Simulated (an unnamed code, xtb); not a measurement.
One start relaxed at several levels (xtb for GFN2-xTB, else the unnamed code in def2-TZVP; correlated levels with the program's default frozen cores; the unnamed code runs restricted): CH5NSi2 (intended: SMILES [SiH3]C1=N[SiH2]1), every atom displaced at random, sigma 0.10 A.

```xyz
9

Si     0.1004    -1.0907     1.0020
C      0.2054     0.5721    -0.0953
N      0.7156     1.8433    -0.0635
Si    -0.1799     1.2253    -1.1753
H      1.4740    -1.9682     1.3054
H     -0.7966    -2.1450     0.2643
H     -0.3455    -0.8439     2.3996
H     -1.5650     1.7276    -1.0736
H      0.3916     0.6794    -2.5634
```
Charge 0, spin multiplicity 1.

MP2 started from a stationary point reached with PBE0/def2-TZVP. Bonds are judged by distance (1.2 times the sum of covalent radii, 1.32 for bridging hydrogen, 1.5 where pieces are held stiffly; atoms across a flat four-ring of two O, N, S or halogen bridges, and doubly bridged s-block atoms, are not joined).

| level | first stationary point | lowering from it (kcal/mol) | final structure | point group | C–N bonds (Å) | C–Si bonds (Å) | N–Si bonds (Å) | lowest mode (cm⁻¹) | rough cost (core-s, shared machine) |
|---|---|---|---|---|---|---|---|---|---|
| GFN2-xTB | minimum | 0.0 | same bonds | Cs | 1.290 | 1.849 to 1.873 | 1.781 | 86 | - |
| PBE | minimum | 0.0 | same bonds | Cs | 1.288 | 1.820 to 1.883 | 1.826 | 99 | 300 |
| PBE0 | minimum | 0.0 | same bonds | Cs | 1.279 | 1.801 to 1.875 | 1.795 | 97 | 400 |
| MP2 | minimum | 0.0 | same bonds | Cs | … | … | … | 93 | 800 (from a pre-relaxed start) |

### Question
Estimate the withheld MP2 entries.

### Answer

- MP2, C–N bonds (Å): 1.300
- MP2, C–Si bonds (Å): 1.807 to 1.878
- MP2, N–Si bonds (Å): 1.812

GFN2-xTB: Another start of this set ends 14.3 kcal/mol lower at this level ([SiH2]=CN=[SiH2]; Cs).
PBE: Another start of this set ends 14.4 kcal/mol lower at this level (C1=N[SiH2][SiH2]1; Cs).
PBE0: Another start of this set ends 15.8 kcal/mol lower at this level (C1=N[SiH2][SiH2]1; Cs).
MP2: Another start of this set ends 12.1 kcal/mol lower at this level (C1=N[SiH2][SiH2]1; Cs).
